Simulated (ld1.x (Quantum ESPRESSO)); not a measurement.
Building the RRKJ potential for rhodium (PBE, scalar-relativistic).

The input file (ld1.x (Quantum ESPRESSO) 7.5):

```
&input
   title='Rh', zed=45., rel=1, dft='PBE', iswitch=3,
   config='[Kr] 4d8 4f-2 5s0 5p0',
   nld=4, rlderiv=2.30, eminld=-6.0, emaxld=5.0, deld=0.02
 /
 &inputp
   pseudotype=2, tm=.false., lloc=2,
   nlcc=.false.,
   file_pseudopw='Rh.UPF', file_wfcaegen='ae.wfc', file_wfcncgen='nc.wfc', file_beta='beta', file_chi='chi'
 /
4
5S  1  0   0.00   0.00  2.10  2.10  0.0
4P  2  1   6.00   0.00  1.05  1.05  0.0
4F  4  3  -2.00  -0.05  2.00  2.00  0.0
4D  3  2   8.00   0.00  2.00  2.00  0.0
 &test
   configts(1)='4p6 4d8 5s0 5p0'
 /
```

Command:

```bash
ld1.x < Rh.in > Rh.out
```

The program printed (shortened: banner, matrices, multipoles, cross overlaps and the repeated all-electron block are left out):

```
[... start of the log left out ...]
     Ekin =    9908.916987 Ry,    4954.458494 Ha,  134817.683710 eV
     Encl =  -23069.935243 Ry,  -11534.967622 Ha, -313882.459286 eV
     Eh   =    3870.017954 Ry,    1935.008977 Ha,   52654.276662 eV
     Exc  =    -276.688534 Ry,    -138.344267 Ha,   -3764.539285 eV

     normalization and overlap integrals

     s(1S/1S) =  1.000000  <r> =   0.0326  <r2> =    0.0014  r(max) =   0.0211
     s(2S/2S) =  1.000000  <r> =   0.1419  <r2> =    0.0237  r(max) =   0.1201
     s(2P/2P) =  1.000000  <r> =   0.1237  <r2> =    0.0187  r(max) =   0.0959
     s(3S/3S) =  1.000000  <r> =   0.3907  <r2> =    0.1746  r(max) =   0.3520
     s(3P/3P) =  1.000000  <r> =   0.3905  <r2> =    0.1772  r(max) =   0.3433
     s(4S/4S) =  1.000000  <r> =   0.9810  <r2> =    1.0911  r(max) =   0.8766
     s(4P/4P) =  1.000000  <r> =   1.0827  <r2> =    1.3449  r(max) =   0.9449
     s(3D/3D) =  1.000000  <r> =   0.3704  <r2> =    0.1640  r(max) =   0.2918
     s(4D/4D) =  1.000000  <r> =   1.5452  <r2> =    2.9278  r(max) =   1.1398
     s(5S/5S) =  1.000000  <r> =   2.9743  <r2> =   10.0641  r(max) =   2.5051
     s(5P/5P) =  1.000000  <r> =   3.8596  <r2> =   17.0375  r(max) =   3.2166

     ------------------------ End of All-electron run ------------------------

     --------------------- Generating NC pseudopotential ---------------------

      Generating local pot.: lloc=2, matching radius rcloc =   2.0000
     Message from routine compute phi:
     negative determinant

      ld=   0.401561 f2ae -0.755652 faenor  0.194768
           0        1234        1233   98.823705504441278

 %%%%%%%%%%%%%%%%%%%%%%%%%%%%%%%%%%%%%%%%%%%%%%%%%%%%%%%%%%%%%%%%%%%%%%%%%%%%%%
     Error in routine compute_chi (1):
     n is too large
 %%%%%%%%%%%%%%%%%%%%%%%%%%%%%%%%%%%%%%%%%%%%%%%%%%%%%%%%%%%%%%%%%%%%%%%%%%%%%%

     stopping ...
```

The run stopped because the Bessel-function wave could not be built (negative determinant in compute_phi), and the routine for χ then failed on it.

The run took about 0.12 s on one core of a shared server CPU.
